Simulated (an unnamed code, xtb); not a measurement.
Isomers of C3HF2NSe in order of energy

4 gas-phase structures of C3HF2NSe, from a drawn sample of its isomers (lower ones may exist). Each was relaxed with GFN2-xTB:

A. `Fc1cnc(F)[se]1`, a singlet
B. `Fc1c[se]c(F)n1`, a singlet
C. `Fc1cc(F)[se]n1`, a singlet
D. `Fc1c[se]nc1F`, a singlet

Q: Make a reasoned guess at their ranking by r2SCAN-D4/def2-SVP single-point energy.

A: Calculated order at r2SCAN-D4/def2-SVP: B (0.0), C (7.8), A (7.9), D (9.1) kcal/mol. Less than 1 kcal/mol parts C and A, so the order within that pair means little.

Energies above the lowest of each column, in kcal/mol; the last columns are at B3LYP/def2-SVP geometries:

```json
{"structure": "B", "GFN2-xTB": "0.0", "HF/STO-3G": "0.0", "r2SCAN-D4/def2-SVP": "0.0", "B3LYP/def2-SVP": "0.0", "CCSD(T)/def2-SVP + ΔMP2/def2-TZVPP": "0.0"}
{"structure": "C", "GFN2-xTB": "0.7", "HF/STO-3G": "5.4", "r2SCAN-D4/def2-SVP": "7.8", "B3LYP/def2-SVP": "6.5", "CCSD(T)/def2-SVP + ΔMP2/def2-TZVPP": "4.2"}
{"structure": "A", "GFN2-xTB": "2.1", "HF/STO-3G": "2.9", "r2SCAN-D4/def2-SVP": "7.9", "B3LYP/def2-SVP": "7.3", "CCSD(T)/def2-SVP + ΔMP2/def2-TZVPP": "7.6"}
{"structure": "D", "GFN2-xTB": "2.2", "HF/STO-3G": "8.8", "r2SCAN-D4/def2-SVP": "9.1", "B3LYP/def2-SVP": "7.3", "CCSD(T)/def2-SVP + ΔMP2/def2-TZVPP": "4.4"}
```

Every level run on B puts it lowest or level with the lowest. CCSD(T)/def2-SVP + ΔMP2/def2-TZVPP orders those it was run on as B (0.0), C (4.2), D (4.4), A (7.6) kcal/mol. Less than 1 kcal/mol parts C and D, so the order within that pair means little. The ΔMP2 step shifts differences by up to 3.3 kcal/mol, which makes them less sure. ΔMP2 is the change of the MP2 energy from the smaller to the larger basis.

Over these structures GFN2-xTB departs from r2SCAN-D4/def2-SVP by 2.5 kcal/mol on average once a common shift is removed. The r2SCAN-D4/def2-SVP energy: about 2.3 s on a shared host (unnamed code).

Hardware for the timed run behind this: 2 threads of Intel Xeon at 2.7 GHz. The machine was shared with other jobs. The unnamed code was a development build.
